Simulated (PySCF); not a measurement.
H8Ge3, charge -1, doublet, geometry from GFN2-xTB (a state made from the parent by changing its charge; the spin is typed, not shown lowest) (in this run its highest filled SCF level lies above zero, so its values depend strongly on the basis, on diffuse functions most of all); PySCF with SCAN/3-21G.

Starting point, a job that works:

PySCF was given this input:
```python
from pyscf import gto, scf, dft

mol = gto.M(
    atom='''
Ge    2.32137685    0.68821490   -0.17150127
Ge    0.12444571   -0.56525556    0.18453663
Ge   -2.43883140   -0.18974445    0.00512057
H     3.91269323    0.88255014   -0.10489752
H     2.19529399    1.20419717   -1.63786851
H     2.00076815    2.07034924    0.47139910
H     0.30638396   -1.08580251    1.70164838
H     0.43371014   -2.07106244   -0.33942239
H    -2.53135236    0.35212779   -1.45867386
H    -2.50480460    1.22742464    0.65743199
H    -4.03640936   -0.44266099    0.12939353
''',
    basis='3-21g',
    charge=-1,
    spin=1,
    verbose=4,
)

mf = dft.UKS(mol)
mf.xc = 'scan'
mf.kernel()
```

It converges to -6206.06141 Eh.

Edit:
```diff
     atom='''
-Ge    2.32137685    0.68821490   -0.17150127
-Ge    0.12444571   -0.56525556    0.18453663
-Ge   -2.43883140   -0.18974445    0.00512057
-H     3.91269323    0.88255014   -0.10489752
-H     2.19529399    1.20419717   -1.63786851
-H     2.00076815    2.07034924    0.47139910
-H     0.30638396   -1.08580251    1.70164838
-H     0.43371014   -2.07106244   -0.33942239
-H    -2.53135236    0.35212779   -1.45867386
-H    -2.50480460    1.22742464    0.65743199
-H    -4.03640936   -0.44266099    0.12939353
+Ge    4.38676648    1.30053768   -0.32409043
+Ge    0.23516831   -1.06817820    0.34872369
+Ge   -4.60872341   -0.35856504    0.00967647
+H     7.39391861    1.66777806   -0.19822758
+H     4.14850440    2.27560285   -3.09512291
+H     3.78090384    3.91239305    0.89081519
+H     0.57898177   -2.05186937    3.21564940
+H     0.81959338   -3.91374080   -0.64141536
+H    -4.78356269    0.66542508   -2.75649410
+H    -4.73339469    2.31949641    1.24236641
+H    -7.62770822   -0.83650804    0.24451833
 ''',
```

Problem. What happens when this is run?

Solution. Coordinates in bohr were typed where the program reads ångström. The run ends without an error, but with the wrong result: -6205.23589 Eh against -6206.06141 Eh for the correct input (518.0 kcal/mol). Signs: nuclear repulsion 365.09 Eh in place of 689.91 Eh; <S^2> 4.85 in place of 0.76.

Edit:
```diff
 mf = dft.UKS(mol)
-mf.xc = 'scan'
+mf.XC = 'scan'
 mf.kernel()
```

Problem. What does the program do after this edit?

Solution. The functional was set on a name that is no attribute, so the default LDA ran. The run ends without an error, but with the wrong result: -6196.02995 Eh against -6206.06141 Eh for the correct input (10.03 Eh). Signs: functional in use LDA,VWN in place of scan; <S^2> 0.75 in place of 0.76.

Edit:
```diff
 mf.xc = 'scan'
+mf.max_cycles = 200
+mf.conv_tol = 1e-2
 mf.kernel()
```

Problem. What happens when this is run?

Solution. mf.max_cycles is no attribute (max_cycle is), and conv_tol is loose. The run ends without an error and gives nearly the same energy, 91.7 µEh from the correct input's -6206.06141 Eh.

Edit:
```diff
 mf.xc = 'scan'
+mf.grids.level = 0
 mf.kernel()
```

Problem. What does the program do after this edit?

Solution. grids.level = 0 is too coarse. The run ends without an error, but with the wrong result: -6205.35222 Eh against -6206.06141 Eh for the correct input (445.0 kcal/mol). Signs: electrons on the grid 105.003 in place of 105.000.

Edit:
```diff
-H     0.30638396   -1.08580251    1.70164838
```

Problem. What does the program do after this edit?

Solution. The line of atom 7 (H) was lost. The program stops before any SCF cycle: `RuntimeError: Electron number 104 and spin 1 are not consistent`.
